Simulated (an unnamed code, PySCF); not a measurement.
Molecule: C$_{2}$H$_{8}$NSi, net charge 0, doublet state. It need not be the lowest isomer of its formula. SMILES: CN([SiH2])C
Geometry from a B3LYP-D3(BJ)/def2-TZVP (unnamed code) optimisation:
```
N
C 1 1.4498
H 2 1.0897 1 110.44
H 2 1.0959 3 108.05 1 120.66
H 2 1.0976 3 108.27 4 116.37
C 1 1.4498 2 113.73 3 178.90
H 6 1.0897 1 110.44 2 -178.90
H 6 1.0959 7 108.05 1 -120.66
H 6 1.0976 7 108.27 8 -116.37
Si 1 1.7311 2 122.01 3 -17.84
H 10 1.4930 1 106.32 2 40.26
H 10 1.4930 11 110.34 3 -140.38
```
Charge 0, spin multiplicity 2.

Quantity: atomisation energy (electronic, to ground-state atoms), in eV. Cores are frozen in the correlated levels unless marked. Open shells are spin-unrestricted. No spin-orbit coupling. No relativistic terms. The coupled-cluster limit lacks core correlation, which all-electron functionals hold. CBS(X,Y): correlation extrapolated as X^-3; Hartree-Fock from the larger set. The bracket is a focal-point correction in the basis named.

| level | program | atomisation energy (eV) | minus last row |
|---|---|---|---|
| HF/aug-cc-pV(D+d)Z | unnamed code | 31.07 | -12.17 |
| HF-D3(BJ)/def2-TZVPD | PySCF + dftd3 | 33.59 | -9.65 |
| r2SCAN/def2-TZVPD | unnamed code | 43.24 | 0.00 |
| BHLYP-D4/def2-TZVPD | unnamed code + dftd4 | 42.44 | -0.80 |
| LC-wPBE-D4/def2-TZVPD | unnamed code + dftd4 | 43.36 | 0.12 |
| wB97X-V/def2-TZVPD | unnamed code | 43.44 | 0.20 |
| MP2/6-31G* | unnamed code | 38.90 | -4.34 |
| SCS-MP2/6-31G | unnamed code | 35.87 | -7.37 |
| CCSD/STO-3G | unnamed code | 44.68 | 1.44 |
| RI-MP2/CBS(cc-pV(T+d)Z,cc-pV(Q+d)Z)+[CCSD(T)-MP2]/cc-pV(T+d)Z | unnamed code | 43.24 | 0.00 |
